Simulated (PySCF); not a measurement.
Job file and geometry (Å, from PBE0-D3(BJ)/def2-SVP) of an NMR shielding run on C₄H₁₂O₂Sn₂, GIAO PBE0/pcSseg-1 Sn:def2-TZVP NMR shielding, core potentials past Kr, else non-relativistic, gas phase in PySCF 2.14.0, density-fitted response routines; density fitting, a coarse starting grid and PySCF grid level 2 are the driver's defaults:

```
$ OMP_NUM_THREADS=1 python probes_run.py task.json out

{"job": {"kind": "nmr", "xc": "PBE0", "basis": {"default": "pcSseg-1", "Sn": "def2-TZVP"}}, "charge": 0, "multiplicity": 1}
Sn    -1.171502    -0.770304    -0.458926
C     -2.547858     0.031651    -1.892234
C     -1.559206    -2.747409     0.271779
O     -0.749842     0.523194     1.027026
Sn     1.170582     0.788134     0.475230
C      1.546543     2.764011    -0.264035
C      2.534750    -0.041862     1.903719
O      0.749445    -0.510126    -1.007604
H     -3.572515    -0.300107    -1.673997
H     -2.499428     1.127997    -1.849039
H     -2.261495    -0.307777    -2.897940
H     -0.678626    -3.371698     0.066108
H     -1.713838    -2.687420     1.358315
H     -2.445987    -3.188080    -0.203811
H      1.764416     2.693443    -1.338963
H      2.391536     3.236609     0.254661
H      0.638672     3.365274    -0.116431
H      2.022850    -0.106672     2.874136
H      2.801359    -1.053331     1.567272
H      3.442554     0.568624     2.004063
```

Task: What does the program print?

Result: 
```
coarse grid: 76800 points
cycle   1  E = -734.4521101701  dE = -6.999e+01  |g| = 4.288e+00  |ddm| = 4.404e+01
cycle   2  E = -700.2674298364  dE =  3.418e+01  |g| = 1.108e+01  |ddm| = 3.853e+01
cycle   3  E = -737.2925529924  dE = -3.703e+01  |g| = 2.405e+00  |ddm| = 3.722e+01
cycle   4  E = -737.4935023244  dE = -2.009e-01  |g| = 2.090e+00  |ddm| = 3.205e+00
cycle   5  E = -738.3766598242  dE = -8.832e-01  |g| = 2.423e-01  |ddm| = 1.771e+00
cycle   6  E = -738.3862223509  dE = -9.563e-03  |g| = 1.323e-01  |ddm| = 3.984e-01
cycle   7  E = -738.3893183036  dE = -3.096e-03  |g| = 2.951e-02  |ddm| = 1.072e-01
cycle   8  E = -738.3894562118  dE = -1.379e-04  |g| = 1.767e-02  |ddm| = 3.343e-02
cycle   9  E = -738.3895106441  dE = -5.443e-05  |g| = 5.620e-03  |ddm| = 1.406e-02
cycle  10  E = -738.3895171277  dE = -6.484e-06  |g| = 1.225e-03  |ddm| = 4.998e-03
final grid: 159800 points
cycle  11  E = -738.3895464341  dE =  4.614e-07  |g| = 2.069e-03  |ddm| = 3.612e-03
cycle  12  E = -738.3895436867  dE =  2.747e-06  |g| = 4.239e-03  |ddm| = 4.679e-03
cycle  13  E = -738.3895473130  dE = -3.626e-06  |g| = 6.161e-04  |ddm| = 3.072e-03
cycle  14  E = -738.3895473955  dE = -8.250e-08  |g| = 7.753e-05  |ddm| = 5.031e-04
cycle  15  E = -738.3895473965  dE = -1.016e-09  |g| = 3.022e-05  |ddm| = 7.965e-05
cycle  16  E = -738.3895473966  dE = -1.755e-10  |g| = 4.691e-06  |ddm| = 2.624e-05
converged SCF energy = -738.3895473966

GIAO shielding tensors (ppm)
atom      isotropic    diamagn.    paramagn.     s11        s22        s33       span
  0 Sn         nan         nan         nan        nan        nan        nan        nan
  1 C      181.889     253.996     -72.108    174.474    175.175    196.016     21.542
  2 C      181.689     253.920     -72.231    172.460    174.754    197.855     25.395
  3 O      170.736     403.844    -233.109      1.962    224.744    285.501    283.539
  4 Sn         nan         nan         nan        nan        nan        nan        nan
  5 C      181.269     253.860     -72.592    172.327    173.693    197.785     25.458
  6 C      181.157     253.918     -72.761    172.312    173.560    197.600     25.288
  7 O      171.288     403.723    -232.435     -0.495    224.993    289.365    289.861
  8 H       30.808      28.433       2.375     24.939     27.877     39.607     14.669
  9 H       30.536      32.524      -1.988     24.351     29.407     37.851     13.500
 10 H       30.633      29.733       0.899     25.556     27.420     38.921     13.365
 11 H       30.521      31.375      -0.854     24.849     28.547     38.165     13.316
 12 H       30.533      31.191      -0.658     24.950     28.442     38.207     13.257
 13 H       30.794      28.117       2.677     24.572     28.145     39.666     15.095
 14 H       30.500      30.988      -0.488     24.983     28.304     38.214     13.231
 15 H       30.803      28.115       2.688     24.619     28.091     39.699     15.080
 16 H       30.471      31.434      -0.963     24.716     28.666     38.033     13.317
 17 H       30.524      30.777      -0.252     25.093     28.158     38.322     13.229
 18 H       30.483      31.770      -1.287     24.648     28.902     37.899     13.251
 19 H       30.803      28.171       2.632     24.657     28.046     39.706     15.049
```

Sn is described by an effective core potential, so it has no shielding of its own here; spin–orbit effects on the atoms bonded to it, which can be large, are absent, and the values of these neighbours are rough.

Size and cost of the density-fitted run: 262 basis functions, 2.1 min wall time on 1 thread of an Intel Xeon Platinum 8375C, shared host; peak memory 1.4 GiB.
